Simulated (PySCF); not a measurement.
Geometries of 2 isomers of C4H5NOS, from PBE0-D3(BJ)/def2-SVP geometry optimisation, gas phase (PySCF 2.14.0). One conformer each, no zero-point energy, no frequencies.

Question: Which is lower in electronic energy at this level?
A.
```xyz
12
angstrom
O     -2.073    0.757   -0.199
C     -1.281   -0.273    0.320
C      0.189   -0.063    0.092
C      1.191   -1.078    0.064
N      2.429   -0.689   -0.133
S      2.462    0.956   -0.306
C      0.779    1.163   -0.108
H     -1.908    0.803   -1.147
H     -1.571   -1.268   -0.071
H     -1.484   -0.300    1.404
H      0.992   -2.147    0.190
H      0.284    2.134   -0.137
```
B.
```xyz
12
angstrom
C     -2.402    0.029    0.349
S     -1.220    0.588    1.595
C      0.278    0.271    0.773
C      1.579    0.462    1.159
C      2.305   -0.003    0.034
N      1.525   -0.428   -0.925
O      0.245   -0.254   -0.455
H     -2.302    0.609   -0.578
H     -3.394    0.202    0.787
H     -2.274   -1.040    0.135
H      1.950    0.869    2.095
H      3.385   -0.042   -0.109
```

Answer: A. That is `OCc1cnsc1`, 21.2 kcal/mol below the other.

| SMILES | atoms numbered as above | E (Eh) | relative (kcal/mol) | relative (kJ/mol) | dipole (D) |
| --- | --- | --- | --- | --- | --- |
| OCc1cnsc1 | [OH:1][CH2:2][c:3]1[cH:4][n:5][s:6][cH:7]1 | -682.78577 | 0.0 | 0.0 | 1.65 |
| CSc1ccno1 | [CH3:1][S:2][c:3]1[cH:4][cH:5][n:6][o:7]1 | -682.75196 | 21.2 | 88.8 | 1.82 |

As drawn, the lower has an O–H bond, which the higher lacks; the higher has an N–O linkage, which the lower lacks.

Of two timed runs behind this (PBE0-D3(BJ)/def2-SVP geometry optimisation; inputs of 12 atoms), the shorter took 58 s of wall time and the longer 61 s, on one thread (processor not recorded).
